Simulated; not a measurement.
All-electron atom: Cm3+ in [Rn] 5f7.

Method: scalar-relativistic Kohn-Sham, TASK exchange with Perdew-Wang LDA correlation, spin-polarised, spherical densities, finite nucleus; open shells are filled with parallel spins first (spin-orbit coupling, left out, can overturn this in heavy ions); meta-GGA in the generalised Kohn-Sham scheme; Fermi nuclear charge, rms radius 5.8153 fm; computed with a radial shooting solver on a logarithmic mesh with Libxc functionals.

Energy parts (hartree):
total: -31199.6251
kinetic: 37335.8129
electron-nucleus: -79483.1269
Hartree: 11453.6033
exchange-correlation: -505.9144

Orbitals (lengths in bohr, moments of r in powers of bohr):
orbital	occ.	eigenvalue (hartree)	<r>
1s up	1	-4736.352	0.01281
1s down	1	-4736.352	0.01281
2s up	1	-902.9042	0.05373
2s down	1	-902.9038	0.05373
2p up	3	-739.0504	0.05067
2p down	3	-739.0498	0.05067
3s up	1	-232.5345	0.1387
3s down	1	-232.4893	0.1387
3p up	3	-187.3972	0.1440
3p down	3	-187.3492	0.1439
3d up	5	-150.5565	0.1313
3d down	5	-150.5185	0.1312
4s up	1	-61.81230	0.2991
4s down	1	-61.78507	0.2992
4p up	3	-47.02992	0.3239
4p down	3	-47.00820	0.3239
4d up	5	-32.95977	0.3352
4d down	5	-32.93441	0.3352
4f up	7	-18.35860	0.3277
4f down	7	-18.31358	0.3275
5s up	1	-14.92583	0.6163
5s down	1	-14.80063	0.6140
5p up	3	-10.25355	0.6959
5p down	3	-10.08023	0.6926
5d up	5	-5.52552	0.8088
5d down	5	-5.30166	0.8049
5f up	7	-1.19786	1.170
6s up	1	-3.12567	1.340
6s down	1	-2.91561	1.365
6p up	3	-1.94067	1.618
6p down	3	-1.78385	1.671

The highest occupied level is 5f up at -32.595 eV. The spin density at the nucleus is -28.6 e/bohr^3 (1s 0.3, 2s -3.5, 3s -36.3, 4s 37.7, 5s -133.9, 6s 107.1). The density falls to 0.001 e/bohr^3 at r = 3.38 bohr. Summed over all electrons, <r^2> = 49.60 bohr^2, which gives a Langevin (diamagnetic) susceptibility term of -39.3 x 10^-6 cm^3/mol. The electron density at the nucleus is 9.708e+06 e/bohr^3 (large components only). Spin moment in Bohr magnetons: 7.

Empty levels of this run are not shown, since the potential may be unsettled where no density lies.

The calculation behind this took 0.34 s of wall time on one thread (processor not recorded).
